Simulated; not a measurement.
An input meant for `c1csc(-c2ccc(-c3ccc(-c4ccc(-c5cccs5)s4)s3)s2)c1` with charge -1 (charge -1, doublet; with a point charge).

```yaml
crystal:
  periodic: [true, true, true]
  atoms:
    - {symbol: C, position_ang: [-8.502195, 1.809650, -0.254969]}
    - {symbol: C, position_ang: [-9.091165, 0.559647, -0.204498]}
    - {symbol: S, position_ang: [-7.908715, -0.702412, -0.130955]}
    - {symbol: C, position_ang: [-6.585003, 0.447219, -0.166988]}
    - {symbol: C, position_ang: [-5.215467, -0.008906, -0.126186]}
    - {symbol: C, position_ang: [-4.718906, -1.311064, -0.055109]}
    - {symbol: C, position_ang: [-3.306744, -1.378182, -0.030897]}
    - {symbol: C, position_ang: [-2.687945, -0.126996, -0.082881]}
    - {symbol: C, position_ang: [-1.285072, 0.195916, -0.074187]}
    - {symbol: C, position_ang: [-0.661669, 1.444776, -0.135357]}
    - {symbol: C, position_ang: [0.749623, 1.374615, -0.100846]}
    - {symbol: C, position_ang: [1.242316, 0.070371, -0.012362]}
    - {symbol: C, position_ang: [2.605164, -0.390130, 0.046592]}
    - {symbol: C, position_ang: [3.094094, -1.697119, 0.115914]}
    - {symbol: C, position_ang: [4.505409, -1.773439, 0.151388]}
    - {symbol: C, position_ang: [5.130993, -0.526383, 0.115646]}
    - {symbol: C, position_ang: [6.546343, -0.233303, 0.146562]}
    - {symbol: C, position_ang: [7.595340, -1.076724, 0.513495]}
    - {symbol: C, position_ang: [8.872196, -0.457714, 0.415122]}
    - {symbol: C, position_ang: [8.801199, 0.853477, -0.019885]}
    - {symbol: S, position_ang: [7.167722, 1.335117, -0.327596]}
    - {symbol: S, position_ang: [3.935367, 0.752249, 0.045615]}
    - {symbol: S, position_ang: [-0.083204, -1.077252, 0.028603]}
    - {symbol: S, position_ang: [-3.895285, 1.142817, -0.163146]}
    - {symbol: C, position_ang: [-7.081047, 1.749306, -0.233910]}
    - {symbol: H, position_ang: [-9.077399, 2.744093, -0.305530]}
    - {symbol: H, position_ang: [-10.158094, 0.306133, -0.205902]}
    - {symbol: H, position_ang: [-5.375600, -2.191475, -0.021406]}
    - {symbol: H, position_ang: [-2.738037, -2.317015, 0.023354]}
    - {symbol: H, position_ang: [-1.227570, 2.384328, -0.203919]}
    - {symbol: H, position_ang: [1.408783, 2.253094, -0.139849]}
    - {symbol: H, position_ang: [2.432369, -2.574478, 0.129252]}
    - {symbol: H, position_ang: [5.067655, -2.716203, 0.180320]}
    - {symbol: H, position_ang: [7.434265, -2.104738, 0.864880]}
    - {symbol: H, position_ang: [9.817928, -0.957474, 0.665648]}
    - {symbol: H, position_ang: [9.618630, 1.566719, -0.179953]}
    - {symbol: H, position_ang: [-6.426269, 2.631480, -0.266064]}
basis:
  gaussian: {orbitals: cc-pVTZ-DK, fitting: {mean_field: def2-universal-jkfit}, point_charges: [{charge: 2.00, position_ang: [13.745, 0.397, 0.005]}]}
total_charge: -1
magnetization: {spin_polarized: true, initial_magnetization: 1}
hamiltonian: {xc: {name: rPW86-PBE}, dispersion: rvv10}
scf: {omitted_lower_state_checks: [starts]}
```

```sh
$ dft run in.yaml --threads 2 --pin off --events-out ev --progress --plain --max-ram 32768MiB --backend cuda --devices 0, --max-vram 18GiB
```

Output, abridged:

```
Error: YAML parse error: error: line 2 column 3: crystal: missing field `lattice` (a structure is typed as `lattice` and `atoms`, a molecule's as `atoms` in Å alone, or read from a run's directory, `checkpoint`)
 --> <input>:2:3
1 | crystal:
2 |   periodic: [true, true, true]
3 |   atoms:
4 |     - {symbol: C, position_ang: [-8.502195, 1.809650, -0.254969]}
```

In this input the species is marked periodic without a cell. The program refused the input.

Run time: the calculation behind this (37 atoms in its input) lasted 0.05 s of wall time on one NVIDIA H100 GPU, with 2 threads of AMD EPYC 7R13. The host and GPU were shared, and the program was a development build.
